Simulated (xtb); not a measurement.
H5B3N3 (SMILES B1[N]BNBN1), doublet, geometry from GFN2-xTB, atoms displaced at random by about 0.06 Å a coordinate; GFN2-xTB in xtb 6.7.1.

A correct input:

Here is a job for xtb.
```
$ xtb mol.xyz --gfn 2 --chrg 0 --uhf 1 --opt --json

# file mol.xyz
11

B     -0.98871373     1.12558239     0.26939825
N     -1.41388022    -0.11623795     0.16246145
B     -0.68392547    -1.31343571    -0.26274266
N      0.81422773    -1.13428147    -0.30197806
B      1.28779173     0.17365147    -0.02074280
N      0.37811321     1.36360576     0.24037807
H     -1.53053784     2.04891002     0.53169660
H     -1.28338528    -2.29070560    -0.57187518
H      1.26580028    -1.87259942    -0.47854384
H      2.55267599     0.17012502     0.01241001
H      0.94384064     2.18617096     0.55912236
```

It converges to -15.12437 Eh.

Edit:
```diff
-$ xtb mol.xyz --gfn 2 --chrg 0 --uhf 1 --opt --json
+$ xtb mol.xyz --gfn 2 --chrg 0 --uhf 1 --opt --optimise --json
```

Q: Predict the outcome of the edited job.

A: An option is misspelt. The program ignores the option; the run is otherwise unchanged.

Edit:
```diff
-$ xtb mol.xyz --gfn 2 --chrg 0 --uhf 1 --opt --json
+$ xtb mol.xyz --gfn 3 --chrg 0 --uhf 1 --opt --json
```

Q: What happens when this is run?

A: --gfn 3 names no method. The program accepts it and gives the same energy as the correct input, -15.12437 Eh, so here the slip does no harm.

Edit:
```diff
-$ xtb mol.xyz --gfn 2 --chrg 0 --uhf 1 --opt --json
+$ xtb mol.xyz --gfn 2 --chrg 0 --uhf 1 --opt --cycles 2 --json
```

Q: What does the program do after this edit?

A: --cycles 2 stops the optimiser early. The run doesn't converge: `*** FAILED TO CONVERGE GEOMETRY OPTIMIZATION IN 2 ITERATIONS ***`.
